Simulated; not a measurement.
`CC(C)(C)[O][In]([F])[Cl]` + CH₃OH → `C[O][In]([F])[Cl]` + tert-butanol  (ligand exchange at the In–O bond)

Computed with an electronic-structure code on PBE0-D4/def2-TZVP structures; ΔE is electronic, products minus reactants. CCSD(T)/CBS is the MP2 limit (def2-TZVPP, def2-QZVPP) plus CCSD(T) − MP2 in def2-TZVPP, frozen cores. This one scheme is used for every species. Functionals use def2-TZVPP. HSE06 is defined as in plane-wave codes. Elements past krypton have def2 core potentials. For In outer-core shells are correlated without core-valence functions, which leaves a few kJ/mol of doubt a bond. One conformer a species, not always the lowest.

```csv
level,ΔE (kcal/mol),difference from CCSD(T)/CBS
PBE-D4,2.5,-0.9
B97M-V,2.6,-0.8
r2SCANh-D4,2.3,-1.1
HSE06-D4,2.3,-1.1
BHLYP-D4,2.5,-0.9
CAM-B3LYP-D4,1.9,-1.5
PBE,0.9,-2.5
r2SCAN,1.8,-1.6
r2SCAN0,1.6,-1.8
MP2/def2-SVP,3.8,0.4
CCSD(T)/def2-SVP,3.6,0.2
HF/def2-TZVPP,-0.7,-4.1
SCS-MP2/def2-TZVPP,2.6,-0.8
CCSD/def2-TZVPP,2.3,-1.1
CCSD(T)/def2-TZVPP,2.9,-0.5
MP2/CBS(def2),3.8,0.4
CCSD(T)/CBS,3.4,0
```

Largest T1 diagnostic among the species: 0.016.

In def2-TZVPP, CCSD(T) changes the Hartree–Fock value by +3.6 kcal/mol (the triples alone add +0.7 kcal/mol) and MP2 changes it by +4.1 kcal/mol. Leaving LDA and LC-ωPBE aside and taking each functional with its dispersion term where it has one, the values, not all of them listed here, spread over 1.3 kcal/mol, from B2PLYP to BLYP-D4. LDA lies +1.7 kcal/mol from PBE without D4.

CCSD(T)/CBS has its own doubt, a few kJ/mol and more with outer-core shells, so smaller differences from it don't rank the levels.

Wall-clock times of runs on species here (6 to 17 atoms): BLYP-D4/def2-TZVPP single point (4 runs), 1.2 to 3.5 s each on 2 to 4 threads, plus one NVIDIA H100 GPU for one of the runs; CCSD(T)/def2-TZVPP single point (4 runs), 6.5 s to 17 min each on 2 to 4 threads, plus one NVIDIA H100 GPU for one of the runs. The processor was Arm Neoverse V1 (where recorded). Some hosts and some GPUs were shared, and the program was a development build.
